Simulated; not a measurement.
`O[SiH2][AlH][SiH3]` + `C[SiH2]NCF` → `C[SiH2]N[SiH2]O` + `F[CH2][AlH][SiH3]`  (redistribution)

Program: an electronic-structure code. Geometries: PBE0-D4/def2-TZVP. ΔE: electronic, gas phase. CCSD(T)/CBS is the MP2 limit (def2-TZVPP, def2-QZVPP) plus CCSD(T) − MP2 in def2-TZVPP, frozen cores. DFT in def2-TZVPP. B3LYP here is the variant with VWN-RPA as its local correlation; programs differ in this. One conformer a species, not always the lowest.

| level | ΔE (kcal/mol) | difference from CCSD(T)/CBS |
| --- | --- | --- |
| PBE-D4 | -17.7 | 5.8 |
| r2SCAN-D4 | -21.4 | 2.1 |
| PBE0-D4 | -19.0 | 4.5 |
| B3LYP-D4 | -22.4 | 1.1 |
| ωB97X-V | -21.6 | 1.9 |
| B2PLYP | -23.3 | 0.2 |
| r2SCAN | -21.4 | 2.1 |
| PBE0 | -18.9 | 4.6 |
| HF/def2-TZVPP | -24.4 | -0.9 |
| MP2/def2-TZVPP | -24.7 | -1.2 |
| CCSD/def2-TZVPP | -22.8 | 0.7 |
| CCSD(T)/def2-TZVPP | -22.4 | 1.1 |
| HF/def2-QZVPP | -24.9 | -1.4 |
| SCS-MP2/def2-QZVPP | -25.3 | -1.8 |
| HF/CBS(def2) | -24.9 | -1.4 |
| MP2/CBS(def2) | -25.8 | -2.3 |
| CCSD(T)/CBS | -23.5 | 0 |

Largest T1 diagnostic among the species: 0.013.

From PBE to PBE0 (25 % exact exchange), in def2-TZVPP and without D4, ΔE moves by −1.4 kcal/mol.

CCSD(T)/CBS has its own doubt, a few kJ/mol and more with outer-core shells, so smaller differences from it don't rank the levels.

Wall-clock times of runs on species here (10 to 14 atoms): PBE-D4/def2-TZVPP single point (4 runs), 2.5 to 4.3 s each on 2 to 4 threads, plus one NVIDIA H100 GPU for one of the runs; PBE0-D4/def2-TZVP vibrational analysis, 2.8 min on 2 threads. They ran on AMD EPYC 7R13 or Arm Neoverse V1. The hosts and some GPUs were shared, so the times are rough. The program was a development build.
